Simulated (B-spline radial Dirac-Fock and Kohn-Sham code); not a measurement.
**Cf⁷⁴⁺: scattering cross sections and density moments**

System: californium as Cf⁷⁴⁺, 1s2 2s2 2p6 3s2 3p6 3d6.

The run's input, task.json:

```json
{"items": [{
  "Z": 98,
  "q": 74,
  "cfg": [[1, 0, 2], [2, 0, 2], [2, 1, 6], [3, 0, 2], [3, 1, 6], [3, 2, 6]],
  "A": 251,
  "rrms": 5.8435,
  "do": ["scatter"],
  "s": [0.0, 0.05, 0.1, 0.15, 0.2, 0.25, 0.3, 0.35, 0.4, 0.45, 0.5, 0.6, 0.7, 0.8, 0.9, 1.0, 1.1, 1.2, 1.4, 1.6, 1.8, 2.0, 2.5, 3.0, 3.5, 4.0, 5.0, 6.0],
  "pz": [0, 0.1, 0.2, 0.3, 0.4, 0.5, 0.6, 0.8, 1.0, 1.2, 1.4, 1.6, 1.8, 2.0, 2.5, 3.0, 4.0, 5.0, 7.0, 10.0, 15.0, 20.0, 30.0, 40.0, 60.0, 100.0],
  "hv_scatter": [1000, 2000, 5000, 8047.8, 17479.3, 20000, 50000, 1000000]
}]}
```

Run with: `python xray_run.py task.json out`

Level of theory: configuration-average Dirac-Fock orbitals; a radial finite-basis atomic code.

```
Sum of ⟨r⟩                          : 2.190 bohr
Sum of ⟨r²⟩                         : 0.2859 bohr²
Sum of ⟨1/r⟩                        : 669.51 per bohr
Langevin diamagnetic susceptibility : -0.226 × 10⁻⁶ cm³/mol
Lamb shielding (α²/3)Σ⟨1/r⟩         : 11880 ppm
```

Coherent scattering is the Thomson cross section weighted by f₀², without anomalous dispersion; incoherent scattering is Klein-Nishina weighted by S. The Lamb formula is the non-relativistic shielding expression. Electron correlation is left out. A dash stands where the photon energy is too low for the impulse approximation behind that column.

| hν (keV) | coherent (b) | incoherent (b) | incoherent per electron (b) |
| --- | --- | --- | --- |
| 1 | 383.0 | – | – |
| 2 | 382.3 | – | – |
| 5 | 377.8 | – | – |
| 8.0478 | 369.4 | – | – |
| 17.4793 | 325.1 | – | – |
| 20 | 310.2 | – | – |
| 50 | 151.8 | – | – |
| 1000 | 1.192 | 4.852 | 0.202 |

Values without a named source are computed, but for edge energies of neutral atoms, which are taken from tables.
